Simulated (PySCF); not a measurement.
**Working out the ionisation energy of Fm⁺**

Fm⁺ [Rn] 5f12 7s1 (high-spin determinant) → Fm²⁺ [Rn] 5f12 (high-spin determinant). Calculation: PySCF 2.14, in cc-pVDZ-X2C (9s8p6d4f1g, 100 functions); the spin-free X2C one-electron Hamiltonian (Gaussian nucleus). Frozen: [Xe] 4f14 5d10. Energies in hartree (1 hartree = 27.21139 eV):

```tsv
part	Fm⁺ (lower)	Fm²⁺ (upper)
UHF	-34717.959577	-34717.536410
CCSD correlation	-0.735637	-0.708985
(T)	-0.021472	-0.018464
```

Question: What does Hartree-Fock give?

Answer: (-34717.536410) − (-34717.959577) = 0.423167 hartree = 11.515 eV.

Question: What do CCSD and CCSD(T) give?

Answer: The CCSD correlation energies differ by 0.026652 hartree = 0.725 eV and the triples by 0.003008 hartree = 0.082 eV, so CCSD gives 12.240 eV and CCSD(T) 12.322 eV.

A first-order spin-orbit estimate adds -0.003 eV to CCSD(T) (valence), giving 12.319 eV against 12.4 ± 0.4 eV (semi-empirical (NIST evaluation); NIST Atomic Spectra Database, ionization energies).

One determinant can mix LS terms or lose the atom's symmetry, so its energy needn't be that of a pure term.

A double-zeta basis recovers only part of the correlation energy.

What remains against the reference includes basis incompleteness, the frozen core and higher excitations.
